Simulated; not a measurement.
Harmonic frequencies (cm⁻¹) at PBE0-D4/def2-TZVP from the program: 50, 144, 223, 452, 539, 587, 622, 667, 705, 826, 900, 920, 945, 1145, 1371, 1649, 2194, 2215, 2609, 3594, 3686.

Each molecule was computed in one conformer, which needn't be the lowest.

(1) Which molecule is it?
A. `B[SiH](N)Cl`
B. `ClC1[SiH2][SiH2]1`
C. `NB[SiH2]Cl`
D. `BN[SiH2]Cl`

## Answers

(1) C.

Wall times of runs on species here: PBE0-D4/def2-TZVP vibrational analysis (4 runs), 60 s to 2.9 min each. They ran on 2 threads of various AMD EPYC and Arm Neoverse processors (where recorded). Some shared hosts; development build.
